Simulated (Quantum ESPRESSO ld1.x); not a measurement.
Question: Po42+, configuration [Kr] 4d6. Method: Dirac Kohn-Sham, BLYP, spin-unpolarised, spherical densities, point nucleus; open shells are shared between the two j in proportion to 2j + 1; computed with ld1.x of Quantum ESPRESSO 7.5. Some entries of the table are withheld. Estimate them.

orbital  occ.  eigenvalue (hartree)  r(max) (bohr)
1s1/2       2              -3492.62         0.0094
2s1/2       2              -687.614          0.055
2p1/2       2                   (1)          0.041
2p3/2       4                   (2)          0.048
3s1/2       2              -218.829            (3)
3p1/2       2              -208.179            (4)
3p3/2       4              -187.471            (5)
3d3/2       4              -170.380          0.125
3d5/2       6              -165.992          0.128
4s1/2       2              -96.4357          0.335
4p1/2       2              -91.7627          0.329
4p3/2       4              -85.3480          0.357
4d3/2     2.4                   (6)            (7)
4d5/2     3.6                   (8)            (9)

Answer: 
(1) 2p1/2 eigenvalue (hartree): -663.612
(2) 2p3/2 eigenvalue (hartree): -573.289
(3) 3s1/2 r(max) (bohr): 0.155
(4) 3p1/2 r(max) (bohr): 0.144
(5) 3p3/2 r(max) (bohr): 0.160
(6) 4d3/2 eigenvalue (hartree): -77.9663
(7) 4d3/2 r(max) (bohr): 0.340
(8) 4d5/2 eigenvalue (hartree): -76.6314
(9) 4d5/2 r(max) (bohr): 0.345

Time and hardware: the run behind this needed 1.6 s (wall time) on one thread (processor not recorded).
